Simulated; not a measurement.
System: CH5AlO, charge 0, singlet. CH5AlO (SMILES C[O][AlH2]).
B3LYP-D3(BJ)/def2-TZVP minimum from the program:
```xyz
8

Al    -0.4958     0.8909     0.6274
H     -0.4613     1.2123     2.1649
H     -1.2515     1.7538    -0.4584
O      0.3478    -0.4862     0.1322
C      0.5745    -1.1233    -1.1020
H      0.0893    -0.6025    -1.9357
H      1.6480    -1.1695    -1.3049
H      0.1915    -2.1470    -1.0679
```

Total energies in hartree. Open shells are spin-unrestricted; no spin-orbit coupling. Correlated methods leave the cores frozen. No relativity. Where a partner has so few electrons that a lower coupled-cluster level is exact, that level stands in.

```tsv
species	HF/cc-pV(T+d)Z	CCSD(T)/cc-pV(T+d)Z	HF/cc-pV(Q+d)Z	CCSD(T)/cc-pV(Q+d)Z	CCSD(T)/cc-pV(D+d)Z	CCSDT(Q)/cc-pV(D+d)Z
1: CH5AlO (SMILES [AlH2][O]C)	-357.64359	-358.19073	-357.65580	-358.23550	-358.03813	-358.03974
2: Al (doublet)	-241.87908	-241.93131	-241.88044	-241.93374	-241.92191	-241.92229
3: H (doublet)	-0.49981	-0.49981	-0.49995	-0.49995	-0.49928	-0.49928
4: O (triplet)	-74.81176	-74.97396	-74.81729	-74.99357	-74.90995	-74.91013
5: C (triplet)	-37.69157	-37.78076	-37.69331	-37.78654	-37.76038	-37.76071
```

Q: Work out the atomisation energy (electronic, to ground-state atoms) in kJ/mol: take Hartree-Fock from cc-pV(Q+d)Z, extrapolate the CCSD(T) correlation energy as X^-3 (X = 3, 4), and add CCSDT(Q) - CCSD(T) in cc-pV(D+d)Z. 1 hartree = 2625.5 kJ/mol.

A: 
Species 1: correlation (64·(-0.57970) - 27·(-0.54714))/37 = -0.60346; step -0.00161; E1 = -357.65580 + (-0.60346) + (-0.00161) = -358.26087
Species 2: correlation (64·(-0.05330) - 27·(-0.05223))/37 = -0.05408; step -0.00038; E2 = -241.88044 + (-0.05408) + (-0.00038) = -241.93490
Species 3: correlation (64·(0.00000) - 27·(0.00000))/37 = 0.00000; step +0.00000; E3 = -0.49995 + (0.00000) + (+0.00000) = -0.49995
Species 4: correlation (64·(-0.17628) - 27·(-0.16220))/37 = -0.18655; step -0.00018; E4 = -74.81729 + (-0.18655) + (-0.00018) = -75.00402
Species 5: correlation (64·(-0.09323) - 27·(-0.08919))/37 = -0.09618; step -0.00033; E5 = -37.69331 + (-0.09618) + (-0.00033) = -37.78982
-1·E1 +1·E2 +5·E3 +1·E4 +1·E5 = 1.03238 hartree = 2710.5 kJ/mol.
